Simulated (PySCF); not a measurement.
Isomers of C6H9NS, from PySCF, PBE0-D3(BJ)/def2-SVP geometry optimisation, gas phase. One conformer each, no zero-point energy, no frequencies.

Question: Which is lowest in electronic energy at this level?
A. `[H]/[N:1]=[CH:2]\[C@H:3]1[CH2:4][CH2:5][C:6](=[S:7])[CH2:8]1` with N1–C2–C3–C4 116°, C2–C3–C4–C5 83°, C3–C4–C5–C6 28°, C4–C5–C6–S7 171°, C5–C6–C8–C3 -14°: A = 3620, B = 986.2, C = 889.0 MHz, dipole 3.10 D
B. `[CH3:1][C:2]#[C:3][CH2:4][N:5]([CH3:6])[CH:7]=[S:8]` with C3–C4–N5–C6 62°, C4–N5–C7–S8 -1°: A = 2932, B = 796.0, C = 678.5 MHz, dipole 4.83 D
C. `CN(C)c1cccs1`: A = 3381, B = 1439, C = 1027 MHz, dipole 1.94 D

Answer: C. That is `c1(sccc1)N(C)C`, 7.8 kcal/mol below the next.

```tsv
SMILES	mapped SMILES	E (Eh)	relative (kcal/mol)	relative (kJ/mol)	dipole (D)
CN(C)c1cccs1	[CH3:1][N:2]([CH3:3])[c:4]1[cH:5][cH:6][cH:7][s:8]1	-686.17758	0.0	0.0	1.94
[H]/N=C\[C@H]1CCC(=S)C1	[H]/[N:1]=[CH:2]\[C@H:3]1[CH2:4][CH2:5][C:6](=[S:7])[CH2:8]1	-686.16522	7.8	32.4	3.10
CC#CCN(C)C=S	[CH3:1][C:2]#[C:3][CH2:4][N:5]([CH3:6])[CH:7]=[S:8]	-686.12437	33.4	139.7	4.83
```

As drawn, the lowest has an aromatic ring, which the highest lacks; the highest has a C≡C bond and a C=S bond, which the lowest lacks.

Timing: 3 timed runs behind this (PBE0-D3(BJ)/def2-SVP geometry optimisation; inputs of 17 atoms) took 74 s to 3.6 min of wall time each, on one thread (processor not recorded).
